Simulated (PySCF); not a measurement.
Isomers of C5H6O2S2, mass 161.981 u with the commonest isotopes. Method used: PBE0/pcSseg-1 in PySCF (dipole) on a GFN2-xTB geometry, gas phase. One conformer each, none proved a minimum here; rigid rotors.

Problem. Order these by radius of gyration √(Σ m r²/M), largest first.
A. `[CH3:1][S:2](=[O:3])(=[O:4])[c:5]1[cH:6][cH:7][s:8][cH:9]1` with C1–S2–C5–C6 -81°
B. `[CH3:1][S:2](=[O:3])(=[O:4])[c:5]1[cH:6][cH:7][cH:8][s:9]1` with C1–S2–C5–C6 116°
C. `[CH3:1][S@@:2](=[O:3])[c:4]1[cH:5][s:6][cH:7][c:8]1[OH:9]` with C1–S2–C4–C5 86°, C7–C8–O9–H 172°

Solution. A (2.188 Å), C (2.149 Å), B (2.069 Å).

Problem. Order these by rotational constant B, smallest first.
A. `[CH3:1][S@@:2](=[O:3])[c:4]1[cH:5][s:6][cH:7][c:8]1[OH:9]` with C1–S2–C4–C5 86°, C7–C8–O9–H 172°
B. `[CH3:1][S:2](=[O:3])(=[O:4])[c:5]1[cH:6][cH:7][cH:8][s:9]1` with C1–S2–C5–C6 116°
C. `[CH3:1][S:2](=[O:3])(=[O:4])[c:5]1[cH:6][cH:7][s:8][cH:9]1` with C1–S2–C5–C6 -81°

Solution. C (771.9 MHz), A (888.6 MHz), B (922.3 MHz).

Problem. Order these by out-of-plane moment Σ m c² = (Ia + Ib − Ic)/2, smallest first.
A. `[CH3:1][S:2](=[O:3])(=[O:4])[c:5]1[cH:6][cH:7][s:8][cH:9]1` with C1–S2–C5–C6 -81°
B. `[CH3:1][S@@:2](=[O:3])[c:4]1[cH:5][s:6][cH:7][c:8]1[OH:9]` with C1–S2–C4–C5 86°, C7–C8–O9–H 172°
C. `[CH3:1][S:2](=[O:3])(=[O:4])[c:5]1[cH:6][cH:7][cH:8][s:9]1` with C1–S2–C5–C6 116°

Solution. B (43.61 u·Å²), C (58.23 u·Å²), A (60.31 u·Å²).

```tsv
SMILES	point group	Ia (u·Å²)	Ib (u·Å²)	Ic (u·Å²)	κ	μa (D)	μb (D)	μc (D)
CS(=O)(=O)c1ccsc1	C1	180.92	654.72	715.01	-0.94	3.04	0.97	3.62
C[S@@](=O)c1cscc1O	C1	223.14	568.72	704.63	-0.78	0.40	3.65	1.26
CS(=O)(=O)c1cccs1	C1	203.48	547.96	634.99	-0.85	3.53	0.88	3.34
```

Run times: 3 timed runs behind this (PBE0/pcSseg-1 NMR shielding; inputs of 15 atoms) took 24 to 41 s of wall time each, on one thread of AMD EPYC 9R45 (where recorded). Some hosts were shared with other jobs.
